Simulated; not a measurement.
The numbers below are computed, except where a source is named.
Ag, configuration [Kr] 4d10 5s0.75 6s0.25 (fractional occupations, a model configuration).

Level of theory: scalar-relativistic Kohn-Sham, B86b exchange with PBE correlation, spin-polarised, spherical densities, finite nucleus; open shells are filled with parallel spins first (spin-orbit coupling, left out, can overturn this in heavy ions); Fermi nuclear charge, rms radius 4.5454 fm (a radial shooting solver on a logarithmic mesh with Libxc functionals).

Energy parts (hartree):
total: -5316.54156
kinetic: 5523.10038
electron-nucleus: -12848.20104
Hartree: 2158.27438
exchange-correlation: -149.71529

Orbitals (lengths in bohr, moments of r in powers of bohr; r(max) is where P^2 peaks; r(90%) holds 90 % of the orbital's charge):
orbital  occ.  eigenvalue (hartree)  r(90%)   r(max)
1s up       1             -930.9948  0.0558  0.02016
1s down     1             -930.9943  0.0558  0.02016
2s up       1             -137.1128   0.208   0.1139
2s down     1             -137.1129   0.208   0.1139
2p up       3             -122.9917   0.192  0.09114
2p down     3             -122.9917   0.192  0.09114
3s up       1             -25.17430   0.543   0.3326
3s down     1             -25.17397   0.543   0.3326
3p up       3             -20.53537   0.553   0.3258
3p down     3             -20.53505   0.553   0.3258
3d up       5             -13.21959   0.547   0.2739
3d down     5             -13.21945   0.547   0.2739
4s up       1              -3.53916    1.33   0.8225
4s down     1              -3.53929    1.33   0.8226
4p up       3              -2.19878    1.48   0.8768
4p down     3              -2.19837    1.48   0.8768
4d up       5              -0.32218    2.32    1.037
4d down     5              -0.31606    2.28    1.036
5s up    0.75              -0.20843    4.65    2.472
6s up    0.25              -0.02715    16.6    10.27

The highest occupied level is 6s up at -0.739 eV. The density falls to 0.001 e/bohr^3 at r = 4.10 bohr. Spin moment in Bohr magnetons: 1. The spin density at the nucleus is 13.83 e/bohr^3 (1s 0.06, 2s 0.05, 3s -0.01, 4s -0.02, 5s 13.52, 6s 0.23).

Empty levels of this run are not shown, since the potential may be unsettled where no density lies.

Run time: the run behind this needed 0.33 s of wall time on one thread (processor not recorded).
